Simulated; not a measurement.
Someone meant to run SVWN5/def2-SVP on HCl2HfO (SMILES [OH][Hf+]([Cl])[Cl]), charge +1, singlet, at a GFN2-xTB geometry (such geometries of metal compounds can be far from the true shape) (the multiplicity is a formal guess) (core potentials on Hf).

Input for the program:
Input:
```yaml
crystal:
  periodic: [false, false, false]
  atoms:
    - {symbol: Hf, position_ang: [0.26280471, -0.17464589, -0.07919934]}
    - {symbol: Cl, position_ang: [-1.76570135, -0.97875422, 0.31701367]}
    - {symbol: Cl, position_ang: [-0.15420920, 1.91089525, -0.70771294]}
    - {symbol: O, position_ang: [1.43090844, -0.32471141, 1.33459555]}
    - {symbol: H, position_ang: [2.26927275, -0.67420235, 1.66747574]}
basis:
  gaussian:
    orbitals: def2-SVP
hamiltonian:
  xc: {name: SVWN5}
total_charge: 1
kpoints:
  mp_grid: {grid: [1, 1, 1]}
```

It wrote (shortened):

```
Error: invalid value for `basis.gaussian`: such a run doesn't read kpoints; remove what it names
```

Question: What went wrong, and how is it mended?

Answer: A plane-wave key was typed in a Gaussian-basis run. The program stops before any SCF cycle: `Error: invalid value for 'basis.gaussian': such a run doesn't read kpoints; remove what it names`. Mend: drop it.
```diff
 total_charge: 1
-kpoints:
-  mp_grid: {grid: [1, 1, 1]}
```
The mended run converges to -1040.19600 Eh.
